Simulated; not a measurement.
Species: the magnesium ion Mg4+. Configuration: 2s2 2p4 3d2 (not the ground configuration).

All-electron calculation, scalar-relativistic Kohn-Sham, exchange-only PBE, spin-polarised, spherical densities, finite nucleus; open shells are filled with parallel spins first; Fermi nuclear charge, rms radius 3.057 fm. Program: a radial shooting solver on a logarithmic mesh with Libxc functionals.

Energy parts (eV):
| part | energy |
|---|---|
| total | -2329.949 |
| kinetic | 2334.118 |
| electron-nucleus | -5560.091 |
| Hartree | 1114.274 |
| exchange | -218.250 |

Orbitals (lengths in bohr, moments of r in powers of bohr; <r^-3> diverges for s and p1/2; r(90%) holds 90 % of the orbital's charge):
orbital  occ.  eigenvalue (eV)  <r^-3>  r(90%)     <r>   <r^4>
2s up       1        -217.7492       -   0.885  0.5696  0.2592
2s down     1        -209.6523       -   0.892  0.5735  0.2666
2p up       3        -196.1819   52.38   0.809  0.4919  0.1835
2p down     1        -185.4572   50.36   0.824  0.5005  0.1970
3d up       2         -39.4975  0.7691    2.63   1.695   19.70

The highest occupied level is 3d up at -39.498 eV. Summed over all electrons, <r^2> = 8.714 bohr^2, which gives a Langevin (diamagnetic) susceptibility term of -6.9 x 10^-6 cm^3/mol. The electron density at the nucleus is 108.7 e/bohr^3 (large components only). The density falls to 0.001 e/bohr^3 at r = 3.22 bohr. The spin density at the nucleus is 1.365 e/bohr^3 (2s 1.365).

Timing: the run behind this took 0.35 s of wall time on one thread (processor not recorded).
